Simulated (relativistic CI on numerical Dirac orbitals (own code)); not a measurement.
**One change at a time: Mc⁹⁰⁺**

Base calculation: Dirac-Coulomb-Breit CI, KLI orbitals optimised for each configuration, model QED (radiative potential, 1s self-energy scaled to tabulated hydrogen-like ionisation energies up to Z = 110 and extrapolated), unscaled Slater integrals.

CI space (outside the closed core [Ne]): 3s2 3p6 3d7, 3s2 3p5 3d8, 3s2 3p4 3d9, 3s 3p6 3d8, 3p6 3d9, 3s2 3p6 3d6 4s, 3s 3p5 3d9, 3s2 3p6 3d6 4p, 3s2 3p6 3d6 4d, 3s2 3p4 3d8 4s, 3s2 3p5 3d7 4s, 3s2 3p6 3d6 4f, 3s2 3p6 3d5 4s2, 3s2 3p4 3d8 4p, 3s2 3p5 3d7 4p, 3s2 3p6 3d6 5s. Levels of other configurations are missing.

Variants: (1) P86 correlation estimate; (2) only the first 3 configurations; (3) one mean potential for all configurations. Shifts of the energy above 3s2 3p6 3d7 4F_9/2, in eV, for the lowest level and the first level of each name with at least 55 % of one term (blank where a level changes its place among those of its configuration and J or its character, or is not in the variant):

```
               Level     Base   Δ(1)   Δ(2)   Δ(3)
  3s2 3p6 3d7 4F_9/2     0.00   0.00   0.00   0.00
  3s2 3p6 3d7 4F_7/2   546.00   0.00  -0.27   0.00
 3s2 3p6 3d7 2H_11/2   566.72   0.00  -0.29   0.00
  3s2 3p6 3d7 2F_7/2   584.53   0.00  -0.07  -0.01
  3s2 3p6 3d7 2F_5/2   591.10   0.00  -0.07  -0.01
  3s2 3p6 3d7 2D_3/2   627.18   0.00  +0.02  -0.02
  3s2 3p6 3d7 4F_5/2  1103.05   0.00  -0.43  -0.01
3s2 3p5 3d8 4G°_11/2  1171.47  +0.39  -0.27  -1.26
 3s2 3p5 3d8 4F°_9/2  1204.04  +0.39  +0.40  -1.25
 3s2 3p5 3d8 2P°_1/2  1228.79  +0.39  +0.59  -1.25
 3s2 3p5 3d8 2P°_3/2  1256.94  +0.39  +0.86  -1.26
 3s2 3p5 3d8 4G°_9/2  1729.15  +0.39  -0.19  -1.25
3s2 3p5 3d8 2H°_11/2  1760.59  +0.39  -0.19  -1.26
 3s2 3p5 3d8 2G°_9/2  1798.53  +0.39  +0.37  -1.25
```

At this charge energies of transitions that change n are usually good to better than 1 %, and those within a shell (Δn = 0) to a few per cent.

Ionisation energy from the two ground configurations alone: base 13793.6 eV.

LS names give the leading component of a level, which can be under half, so a name can repeat, a term be missing and a line seem to break the LS rules.

Run times: 4 timed runs behind this needed 0.13 to 1.8 s of wall time each, on one thread (processor not recorded).
